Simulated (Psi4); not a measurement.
Here is a job for Psi4.
```
memory 2 GB

molecule {
0 2
C     0.08133729    1.12203680   -0.12550724
S    -0.07291609   -0.56203814    0.13309778
H     0.80181200   -0.95782336   -0.79481219
H    -0.53276719    1.73924269    0.49787221
H     0.40958879    1.47897019   -1.07958105
}

set {
  basis aug-cc-pvdz
  reference uhf
  freeze_core true
  mp2_type conv
  scf_type pk
  puream true
  d_convergence 1e-8
}

energy('mp2')
print_variables()
```

### Question
Estimate the nuclear repulsion energy that MP2/aug-cc-pVDZ run with Psi4 1.11 returns for this input.

### Answer
51.0672 Eh

### Question
What is the computed total energy (MP2/aug-cc-pVDZ)?

### Answer
-437.3731 Eh

### Question
What MP2 correlation energy does MP2/aug-cc-pVDZ give?

### Answer
-0.2703 Eh

### Question
What is the computed number of basis functions (MP2/aug-cc-pVDZ)?

### Answer
77

These values belong to the state on which the SCF converged, which isn't shown to be the lowest.
